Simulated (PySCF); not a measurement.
Ga(py)2H3, C₁₀H₁₃GaN₂.
Bonds: Ga1–N2, Ga1–N13, N2–C3, N2–C7, C3–C4, C4–C5, C5–C6, C6–C7, N13–C14, N13–C18, C14–C15, C15–C16, C16–C17, C17–C18. Hydrogens: H24, H25, H26 on Ga1; H8 on C3; H9 on C4; H10 on C5; H11 on C6; H12 on C7; H19 on C14; H20 on C15; H21 on C16; H22 on C17; H23 on C18.

Method: PySCF, PBE0-D3(BJ)/def2-SVP geometry optimisation, gas phase.

Problem. How far are the bound atoms from Ga1?

Solution. 5 atoms: H24 1.592 Å, H25 1.592 Å, H26 1.593 Å, N13 2.321 Å, N2 2.324 Å. The nearest atom not counted as bound is H12, at 3.14 Å (others tie with it).

Problem. List the angles at Ga1.

Solution. 
```tsv
angle	degrees	distance of the outer atoms (Å)
N2–Ga1–N13	179.0	4.64
H24–Ga1–H26	121.0	2.77
H25–Ga1–H26	120.3	2.76
H24–Ga1–H25	118.7	2.74
N13–Ga1–H25	91.0	2.84
N2–Ga1–H24	91.0	2.84
N2–Ga1–H25	89.6	2.81
N13–Ga1–H26	89.5	2.80
N2–Ga1–H26	89.5	2.81
N13–Ga1–H24	89.4	2.80
```

Problem. What is the shape at Ga1?

Solution. Trigonal bipyramidal: τ5 = (β − α)/60° = 0.97 from the two widest angles, 179.0° and 121.0° (0 for a square pyramid, 1 for a trigonal bipyramid).

Problem. What are the other bond lengths?

Solution. N2–C3 and 3 like bonds 1.331 Å; C3–C4 and 3 like bonds 1.392 Å; C4–C5 and 3 like bonds 1.393 Å. (A selection.)

Problem. Give some angles away from the centre.

Solution. Ga1–N2–C3 120.7°, Ga1–N2–C7 120.0°, C3–N2–C7 119.3°, N2–C3–C4 122.4°, C3–C4–C5 118.5°, C4–C5–C6 118.8°, C14–C15–C16 118.5°.

Point group: near C2, missed by 0.17 Å at most; the miss may be what the optimiser left on a soft mode. Charge 0, singlet. Not checked by PBE0-D3(BJ)/def2-SVP frequencies.

One conformer stands for the species.

Timing: a run of the PBE0-D3(BJ)/def2-SVP geometry optimisation behind this (26 atoms in its input) needed 5.8 min on 2 threads of Intel Xeon Platinum 8488C, with a peak memory of 2.2 GiB. The host was shared with other jobs, which can slow a run.
